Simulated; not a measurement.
Results of a calculation; reference values are marked as such.
The arsenic ion As3+, configuration [Ar] 3d10 4s2.

Code: a radial shooting solver on a logarithmic mesh with Libxc functionals. Model: scalar-relativistic Kohn-Sham, LDA (Slater exchange, Perdew-Zunger correlation), spin-polarised, spherical densities, finite nucleus; Fermi nuclear charge, rms radius 4.0968 fm.

Energy parts (eV):
total: -61380.599
kinetic: 62541.984
electron-nucleus: -147010.387
Hartree: 25253.393
exchange-correlation: -2165.589

Orbitals (lengths in bohr, moments of r in powers of bohr; <r^-3> diverges for s and p1/2; r(90%) holds 90 % of the orbital's charge):
[
 {"orbital": "1s", "occ.": "2", "eigenvalue (eV)": "-11733.91", "<r^4>": "0.00002008", "<1/r>": "33.42", "<r^-3>": "-", "r(90%)": "0.0814"},
 {"orbital": "2s", "occ.": "2", "eigenvalue (eV)": "-1519.072", "<r^4>": "0.004094", "<1/r>": "7.356", "<r^-3>": "-", "r(90%)": "0.314"},
 {"orbital": "2p", "occ.": "6", "eigenvalue (eV)": "-1337.799", "<r^4>": "0.002982", "<1/r>": "7.217", "<r^-3>": "1105", "r(90%)": "0.290"},
 {"orbital": "3s", "occ.": "2", "eigenvalue (eV)": "-224.0349", "<r^4>": "0.2751", "<1/r>": "2.383", "<r^-3>": "-", "r(90%)": "0.895"},
 {"orbital": "3p", "occ.": "6", "eigenvalue (eV)": "-167.9366", "<r^4>": "0.3454", "<1/r>": "2.233", "<r^-3>": "153.9", "r(90%)": "0.948"},
 {"orbital": "3d", "occ.": "10", "eigenvalue (eV)": "-75.2698", "<r^4>": "0.7340", "<1/r>": "1.917", "<r^-3>": "17.09", "r(90%)": "1.13"},
 {"orbital": "4s", "occ.": "2", "eigenvalue (eV)": "-44.8622", "<r^4>": "17.64", "<1/r>": "0.7606", "<r^-3>": "-", "r(90%)": "2.54"}
]

The highest occupied level is 4s at -44.862 eV. The electron density at the nucleus is 3.583e+04 e/bohr^3 (large components only). The density falls to 0.001 e/bohr^3 at r = 3.14 bohr. For comparison, the ionisation energy in NIST's Atomic Spectra Database is 50.2 eV (measured). In exact Kohn-Sham theory the highest level is minus the ionisation energy, but local and semilocal functionals leave it too shallow, through self-interaction and a potential that decays too fast; potentials with the right tail come closer.

Run time: the run behind this needed 0.15 s (wall time) on one thread (processor not recorded).
